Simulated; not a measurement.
Os4+, 72 electrons, occupied as [Kr] 4d10 4f14 5s2 5p5 5d5 (not the ground configuration).

Method: scalar-relativistic Kohn-Sham, r2SCAN, spin-polarised, spherical densities, finite nucleus; open shells are filled with parallel spins first (spin-orbit coupling, left out, can overturn this in heavy ions); meta-GGA in the generalised Kohn-Sham scheme; Fermi nuclear charge, rms radius 5.4126 fm; computed with a radial shooting solver on a logarithmic mesh with Libxc functionals.

Energy parts (eV):
| part | energy |
|---|---|
| total | -469331.26 |
| kinetic | 520025.62 |
| electron-nucleus | -1159569.80 |
| Hartree | 179395.52 |
| exchange-correlation | -9182.60 |

Orbitals (lengths in bohr, moments of r in powers of bohr):
orbital  occ.  eigenvalue (eV)       <r^4>      <r^2>
1s up       1        -73992.22   5.129e-07  0.0004336
1s down     1        -73992.06   5.129e-07  0.0004336
2s up       1        -12954.36  0.00007631   0.006641
2s down     1        -12953.76  0.00007631   0.006641
2p up       3        -11285.07  0.00006072   0.005533
2p down     3        -11284.51  0.00006072   0.005533
3s up       1        -3062.400    0.002776    0.04291
3s down     1        -3062.299    0.002775    0.04291
3p up       3        -2570.000    0.003016    0.04383
3p down     3        -2569.824    0.003015    0.04383
3d up       5        -2018.659    0.002332    0.03639
3d down     5        -2018.243    0.002331    0.03639
4s up       1        -691.0363     0.06403     0.2103
4s down     1        -690.4147     0.06406     0.2105
4p up       3        -528.7842     0.08534     0.2396
4p down     3        -528.2331     0.08516     0.2396
4d up       5        -326.2711      0.1229     0.2767
4d down     5        -325.6027      0.1216     0.2759
4f up       7        -101.6877      0.3173     0.3812
4f down     7        -100.5414      0.2915     0.3700
5s up       1        -143.1425       1.848      1.130
5s down     1        -137.9247       1.761      1.103
5p up       3        -101.3339       3.257      1.483
5p down     2         -95.1288       3.125      1.449
5d up       5         -51.8268       10.32      2.558
5d down     0         -44.9044       11.34      2.628
6s up       0         -41.9399       45.71      5.693
6s down     0         -36.8500       57.35      6.338
6p up       0         -31.3328       92.80      8.094

The highest occupied level is 5d up at -51.827 eV. The density falls to 0.001 e/bohr^3 at r = 3.16 bohr.

Time and hardware: the run behind this took 0.28 s (wall time) on one thread (processor not recorded).
